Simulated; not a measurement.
Calculation: HSE06/aug-cc-pVTZ // B3LYP-D3(BJ)/def2-TZVPD.

Input:
```yaml
crystal:
  periodic: [false, false, false]
  atoms:
    - { symbol: C, position_ang: [-1.598803, -0.139747, -0.003805] }
    - { symbol: B, position_ang: [-0.293205, -1.002938, 0.275693] }
    - { symbol: Si, position_ang: [1.4532, 0.006507, 0.037486] }
    - { symbol: H, position_ang: [-2.554738, -0.657757, 0.11686] }
    - { symbol: H, position_ang: [-1.616823, 0.747122, 0.656177] }
    - { symbol: H, position_ang: [-1.571182, 0.27005, -1.030324] }
    - { symbol: H, position_ang: [1.590214, 1.486709, -0.377922] }
    - { symbol: H, position_ang: [2.326863, -0.67755, -0.976262] }
    - { symbol: H, position_ang: [2.264474, -0.032398, 1.3021] }
basis:
  gaussian: { orbitals: aug-cc-pVTZ }
hamiltonian:
  xc: hse06
total_charge: -1
```

Output:

```
WARN dft: RAYON_NUM_THREADS=2 ignored (pool sized by the plan → 2); use --threads N
Functional definition: HSE06
1170 factors; their error is unknown
137 factors; integrals over basis functions are off by at most 2.2e-6 eV
mean field evaluation 1: about -9677.3240 eV, gradient 3.7e1 eV
mean field evaluation 2: about -9661.6308 eV, gradient 6.4e1 eV
mean field evaluation 4: about -9681.1733 eV, gradient 4.1e0 eV
mean field evaluation 8: about -9681.2936 eV, gradient 3.1e-1 eV
mean field evaluation 16: about -9681.2937 eV, gradient 4.1e-5 eV
mean field -9681.29372852 eV, -355.7809823065 hartree, gradient 4.1e-5 eV, S^2 0.000000; 1 other end points of the search recorded, 0 dependent functions left out
reference -9681.29378303 eV, -355.7809843099 hartree; 16, 16 occupied and 264, 264 virtual orbitals, 1170 factors
Total energy: -9681.29378303 eV, -355.7809843099 hartree
```
